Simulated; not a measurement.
The numbers below are computed, except where a source is named.
Species: neutral terbium. Configuration: [Xe] 4f9 6s2 (the NIST ground configuration). Code: a radial shooting solver on a logarithmic mesh with Libxc functionals. Model: Dirac Kohn-Sham, PBE, spin-unpolarised, spherical densities, finite nucleus; open shells fill j = l - 1/2 first; Fermi nuclear charge, rms radius 5.06 fm.

Unscreened Slater integrals over Kohn-Sham orbitals (eV). Large and small components are both included.

integral,value
"F0(4f7/2,4f7/2)",28.225
"F2(4f7/2,4f7/2)",12.906
"F4(4f7/2,4f7/2)",8.0067
"F6(4f7/2,4f7/2)",5.7358
"F0(4f7/2,4f5/2)",28.514
"F2(4f7/2,4f5/2)",13.061
"F4(4f7/2,4f5/2)",8.1067
"G2(4f7/2,4f5/2)",13.032
"G4(4f7/2,4f5/2)",8.0896
"G6(4f7/2,4f5/2)",5.7965
"F0(4f7/2,6s1/2)",7.7041
"G3(4f7/2,6s1/2)",0.27852
"F0(4f7/2,5p3/2)",18.139
"F2(4f7/2,5p3/2)",6.2573
"G2(4f7/2,5p3/2)",3.5137
"G4(4f7/2,5p3/2)",2.6346
"F0(4f5/2,4f5/2)",28.810
"F2(4f5/2,4f5/2)",13.221
"F4(4f5/2,4f5/2)",8.2105
"F0(4f5/2,6s1/2)",7.7145
"G3(4f5/2,6s1/2)",0.26421
"F0(4f5/2,5p3/2)",18.229
"F2(4f5/2,5p3/2)",6.2182
"G2(4f5/2,5p3/2)",3.4292
"G4(4f5/2,5p3/2)",2.5827
"F0(6s1/2,6s1/2)",5.8987
"F0(6s1/2,5p3/2)",7.4273
"G1(6s1/2,5p3/2)",0.54140
"F0(5p3/2,5p3/2)",15.267
"F2(5p3/2,5p3/2)",8.1713

Run time: the run behind this took 0.23 s of wall time on one thread (processor not recorded).
